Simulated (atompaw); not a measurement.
# Building the PAW (atompaw) potential for radon (Rn) (PBE, non-relativistic).

radon (Rn), PAW, made with atompaw 4.2.0.5 (PBE, non-relativistic). Core [Kr] 4d10 4f14 5s2, reference 5p6 5d10 6s2 6p6. Waves: 6s (bound): rc 1.95 bohr; 6s channel at 0.05 Ry: rc 1.95 bohr; 5p (bound): rc 1.20 bohr; 6p (bound): rc 1.95 bohr; 5d (bound): rc 1.10 bohr; 5d channel at -2.65 Ry: rc 1.10 bohr. Local part: vpsmatchnc scheme with l = 3 at 0 Ry, radius 1.40 bohr. Core correction: smooth core density matched at 1.55 bohr. Augmentation charge: sinc compensation charge, radius 1.90 bohr; PAW radius 1.95 bohr; waves and projectors: custom rrkj gramschmidtortho.

All-electron outer shells of the reference configuration (PBE, non-relativistic, ld1.x):

```json
{"shell": "4f", "level (eV)": "-243.28", "outermost node (bohr)": "–", "outermost maximum (bohr)": "0.32"}
{"shell": "5s", "level (eV)": "-160.36", "outermost node (bohr)": "0.47", "outermost maximum (bohr)": "0.81"}
{"shell": "5p", "level (eV)": "-119.98", "outermost node (bohr)": "0.47", "outermost maximum (bohr)": "0.84"}
{"shell": "5d", "level (eV)": "-51.91", "outermost node (bohr)": "0.48", "outermost maximum (bohr)": "0.94"}
{"shell": "6s", "level (eV)": "-16.83", "outermost node (bohr)": "1.01", "outermost maximum (bohr)": "1.86"}
{"shell": "6p", "level (eV)": "-7.83", "outermost node (bohr)": "1.08", "outermost maximum (bohr)": "2.13"}
```

Q: Does the generator finish with these settings?

A: Yes, a potential is produced.

Q: Estimate the cutoffs (Ry, on a coarse ladder) from which the occupation-weighted sum of valence levels, in a spherical-Bessel basis at the reference potential, stays within 10 and 1 mRy of its value at 400 Ry.

A: 120 Ry and 230 Ry.

Q: What does a ghost test show?

A: Ghost state, extra bound levels that the all-electron valence spectrum of the same l lacks: s at -600.4 eV. A true bound ghost makes a file unfit for plane-wave use.

Q: Is the overlap operator S = 1 + Σ q|β⟩⟨β| positive definite (Bessel basis up to 400 Ry)?

A: Yes: its lowest eigenvalue is 0.18 (d channel).

Q: Which valence shell sets the plane-wave cutoff?

A: 5d: its level needs 100 Ry to come within 1 mRy, against 80 Ry for 5p.

Timing: the atompaw run behind this took 0.84 s on one thread (processor not recorded).
